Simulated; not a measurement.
Species: the berkelium ion Bk12+. Configuration: [Hg] 5f1 6p4 (not the ground configuration).

Method: scalar-relativistic Kohn-Sham, r2SCAN, spin-polarised, spherical densities, finite nucleus; open shells are filled with parallel spins first (spin-orbit coupling, left out, can overturn this in heavy ions); meta-GGA in the generalised Kohn-Sham scheme; Fermi nuclear charge, rms radius 5.82 fm (estimated from 0.836 A^(1/3) + 0.57 fm); computed with a radial shooting solver on a logarithmic mesh with Libxc functionals.

Energy parts (hartree):
part                       energy
total                 -32013.0376
kinetic                38513.5240
electron-nucleus      -81135.7875
Hartree                11120.3451
exchange-correlation    -511.1192

Orbitals (lengths in bohr, moments of r in powers of bohr; r(90%) holds 90 % of the orbital's charge):
[
 {"orbital": "1s up", "occ.": "1", "eigenvalue (hartree)": "-4866.497", "r(90%)": "0.0235", "<r^2>": "0.0002247", "<1/r>": "135.3"},
 {"orbital": "1s down", "occ.": "1", "eigenvalue (hartree)": "-4866.488", "r(90%)": "0.0235", "<r^2>": "0.0002247", "<1/r>": "135.3"},
 {"orbital": "2s up", "occ.": "1", "eigenvalue (hartree)": "-936.9676", "r(90%)": "0.0828", "<r^2>": "0.003332", "<1/r>": "31.95"},
 {"orbital": "2s down", "occ.": "1", "eigenvalue (hartree)": "-936.9655", "r(90%)": "0.0828", "<r^2>": "0.003332", "<1/r>": "31.95"},
 {"orbital": "2p up", "occ.": "3", "eigenvalue (hartree)": "-764.8498", "r(90%)": "0.0819", "<r^2>": "0.003070", "<1/r>": "25.86"},
 {"orbital": "2p down", "occ.": "3", "eigenvalue (hartree)": "-764.8442", "r(90%)": "0.0819", "<r^2>": "0.003070", "<1/r>": "25.86"},
 {"orbital": "3s up", "occ.": "1", "eigenvalue (hartree)": "-247.3630", "r(90%)": "0.201", "<r^2>": "0.02133", "<1/r>": "11.73"},
 {"orbital": "3s down", "occ.": "1", "eigenvalue (hartree)": "-247.3492", "r(90%)": "0.201", "<r^2>": "0.02133", "<1/r>": "11.73"},
 {"orbital": "3p up", "occ.": "3", "eigenvalue (hartree)": "-200.0260", "r(90%)": "0.212", "<r^2>": "0.02339", "<1/r>": "10.03"},
 {"orbital": "3p down", "occ.": "3", "eigenvalue (hartree)": "-200.0108", "r(90%)": "0.212", "<r^2>": "0.02339", "<1/r>": "10.03"},
 {"orbital": "3d up", "occ.": "5", "eigenvalue (hartree)": "-162.0987", "r(90%)": "0.200", "<r^2>": "0.01959", "<1/r>": "9.234"},
 {"orbital": "3d down", "occ.": "5", "eigenvalue (hartree)": "-162.0857", "r(90%)": "0.200", "<r^2>": "0.01959", "<1/r>": "9.234"},
 {"orbital": "4s up", "occ.": "1", "eigenvalue (hartree)": "-71.31946", "r(90%)": "0.419", "<r^2>": "0.09718", "<1/r>": "5.132"},
 {"orbital": "4s down", "occ.": "1", "eigenvalue (hartree)": "-71.30674", "r(90%)": "0.419", "<r^2>": "0.09719", "<1/r>": "5.131"},
 {"orbital": "4p up", "occ.": "3", "eigenvalue (hartree)": "-55.82570", "r(90%)": "0.459", "<r^2>": "0.1149", "<1/r>": "4.459"},
 {"orbital": "4p down", "occ.": "3", "eigenvalue (hartree)": "-55.81488", "r(90%)": "0.459", "<r^2>": "0.1149", "<1/r>": "4.458"},
 {"orbital": "4d up", "occ.": "5", "eigenvalue (hartree)": "-41.30676", "r(90%)": "0.486", "<r^2>": "0.1245", "<1/r>": "4.024"},
 {"orbital": "4d down", "occ.": "5", "eigenvalue (hartree)": "-41.29390", "r(90%)": "0.486", "<r^2>": "0.1245", "<1/r>": "4.024"},
 {"orbital": "4f up", "occ.": "7", "eigenvalue (hartree)": "-26.39352", "r(90%)": "0.493", "<r^2>": "0.1196", "<1/r>": "3.684"},
 {"orbital": "4f down", "occ.": "7", "eigenvalue (hartree)": "-26.37558", "r(90%)": "0.493", "<r^2>": "0.1195", "<1/r>": "3.685"},
 {"orbital": "5s up", "occ.": "1", "eigenvalue (hartree)": "-22.37737", "r(90%)": "0.840", "<r^2>": "0.3984", "<1/r>": "2.366"},
 {"orbital": "5s down", "occ.": "1", "eigenvalue (hartree)": "-22.32788", "r(90%)": "0.840", "<r^2>": "0.3982", "<1/r>": "2.367"},
 {"orbital": "5p up", "occ.": "3", "eigenvalue (hartree)": "-17.38687", "r(90%)": "0.946", "<r^2>": "0.5008", "<1/r>": "2.046"},
 {"orbital": "5p down", "occ.": "3", "eigenvalue (hartree)": "-17.33390", "r(90%)": "0.945", "<r^2>": "0.4999", "<1/r>": "2.047"},
 {"orbital": "5d up", "occ.": "5", "eigenvalue (hartree)": "-12.32935", "r(90%)": "1.09", "<r^2>": "0.6483", "<1/r>": "1.754"},
 {"orbital": "5d down", "occ.": "5", "eigenvalue (hartree)": "-12.26558", "r(90%)": "1.09", "<r^2>": "0.6442", "<1/r>": "1.759"},
 {"orbital": "5f up", "occ.": "1", "eigenvalue (hartree)": "-7.43989", "r(90%)": "1.37", "<r^2>": "0.9768", "<1/r>": "1.390"},
 {"orbital": "5f down", "occ.": "0", "eigenvalue (hartree)": "-7.34844", "r(90%)": "1.36", "<r^2>": "0.9637", "<1/r>": "1.400"},
 {"orbital": "6s up", "occ.": "1", "eigenvalue (hartree)": "-8.90613", "r(90%)": "1.62", "<r^2>": "1.516", "<1/r>": "1.154"},
 {"orbital": "6s down", "occ.": "1", "eigenvalue (hartree)": "-8.75716", "r(90%)": "1.62", "<r^2>": "1.508", "<1/r>": "1.161"},
 {"orbital": "6p up", "occ.": "3", "eigenvalue (hartree)": "-7.28311", "r(90%)": "1.84", "<r^2>": "1.938", "<1/r>": "1.003"},
 {"orbital": "6p down", "occ.": "1", "eigenvalue (hartree)": "-7.12598", "r(90%)": "1.84", "<r^2>": "1.948", "<1/r>": "1.002"}
]

The highest occupied level is 6p down at -193.91 eV. The configuration is held as typed, so some empty levels lie below it. Summed over all electrons, <r^2> = 26.23 bohr^2, which gives a Langevin (diamagnetic) susceptibility term of -20.8 x 10^-6 cm^3/mol. Spin moment in Bohr magnetons: 3.

Cost: the calculation behind this took 0.26 s of wall time on one thread (processor not recorded).
